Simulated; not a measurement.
A barrier at the coupled-cluster level

Start structure (AlN₃H₈, singlet), relaxed at PBE0-D4/def2-TZVP:

```json
{"atom": "Al1", "x (Å)": "-0.6108", "y (Å)": "-0.2312", "z (Å)": "0.0604"}
{"atom": "N2", "x (Å)": "0.0795", "y (Å)": "1.2818", "z (Å)": "0.6745"}
{"atom": "N3", "x (Å)": "-1.7420", "y (Å)": "-0.2004", "z (Å)": "-1.3009"}
{"atom": "N4", "x (Å)": "-0.1525", "y (Å)": "-1.7690", "z (Å)": "0.8072"}
{"atom": "H5", "x (Å)": "2.6915", "y (Å)": "1.1416", "z (Å)": "-0.2156"}
{"atom": "H6", "x (Å)": "3.4138", "y (Å)": "1.1362", "z (Å)": "-0.4140"}
{"atom": "H7", "x (Å)": "0.5360", "y (Å)": "1.3850", "z (Å)": "1.5652"}
{"atom": "H8", "x (Å)": "-0.0020", "y (Å)": "2.1779", "z (Å)": "0.2244"}
{"atom": "H9", "x (Å)": "-2.1931", "y (Å)": "0.6249", "z (Å)": "-1.6574"}
{"atom": "H10", "x (Å)": "-2.0255", "y (Å)": "-1.0053", "z (Å)": "-1.8334"}
{"atom": "H11", "x (Å)": "0.6190", "y (Å)": "-1.8929", "z (Å)": "1.4407"}
{"atom": "H12", "x (Å)": "-0.6137", "y (Å)": "-2.6487", "z (Å)": "0.6489"}
```

The step: AlN₃H₆ ([NH2][Al]([NH2])[NH2]) + H₂ → AlN₂H₅ ([NH2][AlH][NH2]) + NH₃ (still joined by a long Al–N bond); bonds formed: Al1–H6, N2–H5; bonds broken: H5–H6; bonds weakened to dative contacts: Al1–N2. Program: an electronic-structure code. Basis: def2-TZVPP and def2-QZVPP. Cores are frozen in the correlated methods. Extrapolation: Hartree–Fock as exp(−7.88 √X), correlation as X^−2.97. Energies below are by CCSD(T) at an estimated basis limit (MP2 extrapolated from triple and quadruple zeta, plus CCSD(T) − MP2 in triple zeta).

(1) What are the electronic barrier and the energy of the step, from the start structure to the end structure? (An estimate is asked for; the value comes from the calculation.)

The T1 diagnostic stays at or below 0.012.

Answers

(1) The calculation gives: Barrier 1.075 eV; step energy -0.275 eV (downhill); reverse barrier, their difference, 1.350 eV. Barrier and step energy count from the start structure, the reverse barrier from the end structure.

The saddle point: One imaginary mode of 1232i cm⁻¹.
| pair | start (Å) | saddle (Å) | end (Å) |
| --- | --- | --- | --- |
| Al1–H6 | 4.28 | 1.83 | 1.60 |
| N2–H5 | 2.76 | 1.37 | 1.01 |
| Al1–N2 | 1.77 | 1.90 | 2.06 |
| H5–H6 | 0.75 | 1.02 | 2.88 |

Zero-point energy (harmonic, PBE0-D4): ZPE is 2.406 eV at the start and 2.469 eV at the saddle, so the barrier goes from 1.075 to 1.138 eV.

Labels in which every atom is bracketed show which atoms are joined, not bond orders.

For scale, one of the runs: CCSD(T)/def2-TZVPP, 247 basis functions, launched by `dft run in.yaml --threads 4 --pin off --events-out ev --progress --plain --max-ram 9574MiB`. Time: 120 s of wall clock on 4 CPU threads of an Arm Neoverse V1; the host was shared. Peak host memory: 5.1 GiB.
